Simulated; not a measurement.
B3LYP has the VWN-RPA correlation part, as in Gaussian. 

Cartesian coordinates (Å):
```xyz
26

Si    -0.0003    -0.6759    -0.5482
Si    -0.0796    -2.5327    -2.7353
Si    -2.1142    -0.5414    -2.4884
Si    -2.0166    -2.7197    -0.6428
O      0.8288    -1.6006    -1.6836
O     -1.0724     0.2578    -1.4529
O     -0.9811    -1.7756     0.2696
O     -2.9436    -1.6422    -1.5329
O     -1.0433    -3.5013    -1.7630
O     -1.1343    -1.4671    -3.4865
H      0.7349    -3.2983    -3.6816
H     -3.0011     0.3582    -3.2295
H     -2.8223    -3.6423     0.1603
C      1.0667     0.3198     0.5692
C      0.2598     1.1005     1.6219
C      1.1220     1.9144     2.5942
C      1.9141     3.0454     1.9388
H      1.7830    -0.3661     1.0552
H      1.6646     0.9969    -0.0638
H     -0.4481     1.7754     1.1089
H     -0.3594     0.3908     2.1956
H      0.4637     2.3366     3.3730
H      1.8143     1.2318     3.1196
H      2.4736     3.6273     2.6879
H      2.6463     2.6660     1.2081
H      1.2448     3.7418     1.4062
```
Charge 0, multiplicity 1.

Q: What is the computed LUMO, dipole moment, HOMO–LUMO gap, total energy and HOMO (B3LYP-D3(BJ)/def2-SVP)?

A: 
```json
{
  "LUMO": "0.89 eV",
  "dipole_moment": "1.39 D",
  "HOMO–LUMO gap": "9.51 eV",
  "total_energy": "-1768.8398 Ha",
  "HOMO": "-8.62 eV"
}
```
